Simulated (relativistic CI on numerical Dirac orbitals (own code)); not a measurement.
## Md III: computed level list

Computed by Dirac-Coulomb-Breit CI, KLI orbitals optimised for each configuration, a model potential for QED, valence Slater integrals scaled by 0.7 (own radial code, finite nucleus).

Configuration list (outside the closed core [Rn]): 5f13.

The lowest level is 5f13 2F°_7/2, with 100 % of that term; Hund's rules for 5f13 give 2F° with J = 7/2, in agreement.

| No. | Configuration | Term | J | E (cm⁻¹) | % | Next component (%) | jj configuration (%) |
| --- | --- | --- | --- | --- | --- | --- | --- |
| 1 | 5f13 | 2F° | 7/2 | 0.0 | 100 |  | 5f7/2^7 (100) |
| 2 | 5f13 | 2F° | 5/2 | 15727.6 | 100 |  | 5f5/2^5 5f7/2^8 (100) |

Energies count from the lowest computed level; ° marks odd parity. Filled j subshells are mostly left out of the jj labels.

The mean weight of the leading LS term, summed over parents, in these 2 levels is 100 %, and that of the leading jj configuration (from the same eigenvectors) 100 %.

One configuration and one scale for all Slater integrals: terms of lower spin can come out thousands of cm⁻¹ low, and their order can be wrong.

Time and hardware: the calculation behind this took 0.25 s of wall time on one thread (processor not recorded).
